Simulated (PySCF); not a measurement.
C4H7ClSi, SMILES ClC=C=C[SiH2]C. Heavy atoms are numbered as in [CH3:1][SiH2:2][CH:3]=[C:4]=[CH:5][Cl:6]. Hydrogens are named by the atom that carries them.

Geometry: B3LYP-D3(BJ)/def2-SVP. The structure was generated by enumeration; whether it is a known compound was not checked. One conformer was computed; it need not be the lowest.

These are HF/def2-TZVP in PySCF values and carry that method's errors.

ESP charges are fitted to the potential on shells at 1.4 to 2.0 van der Waals radii. Atomic charges (e), one atom of each kind:

| atom | meta-Löwdin | Mulliken | IAO | Löwdin | ESP fit |
|---|---|---|---|---|---|
| C1 (CH3) | -0.56 | -0.50 | -0.70 | ___ | -0.56 |
| Si2 (SiH2) | 0.82 | 0.49 | 0.99 | 0.37 | 0.77 |
| C3 (CH) | -0.40 | -0.38 | -0.48 | -0.25 | -0.49 |
| C4 | 0.05 | 0.05 | 0.05 | ___ | 0.14 |
| C5 (CH) | -0.16 | -0.14 | -0.21 | -0.44 | -0.29 |
| Cl6 | -0.07 | -0.11 | -0.05 | 0.31 | -0.07 |
| H on C1 | 0.11 | 0.13 | 0.14 | ___ | 0.12 |
| H on Si2 | -0.14 | -0.05 | -0.18 | -0.04 | -0.17 |
| H on C3 | 0.13 | 0.15 | 0.16 | ___ | 0.22 |
| H on C5 | 0.15 | 0.17 | 0.18 | ___ | 0.22 |

**Question.** Some entries are withheld; supply them. (The exact figures need the calculation; the answer reports its results.)

**Answer.** 
- C1 (CH3), Löwdin: -0.45
- C4, Löwdin: -0.10
- H on C1, Löwdin: 0.12
- H on C3, Löwdin: 0.15
- H on C5, Löwdin: 0.14

Computed Mayer and Wiberg (Löwdin basis) orders of the bonds:
| bond | Mayer | Wiberg |
|---|---|---|
| C1–Si2 | 0.97 | 1.20 |
| Si2–C3 | 0.92 | 1.04 |
| C3–C4 | 1.90 | 2.10 |
| C4–C5 | 1.90 | 2.10 |
| C5–Cl6 | 1.08 | 1.63 |
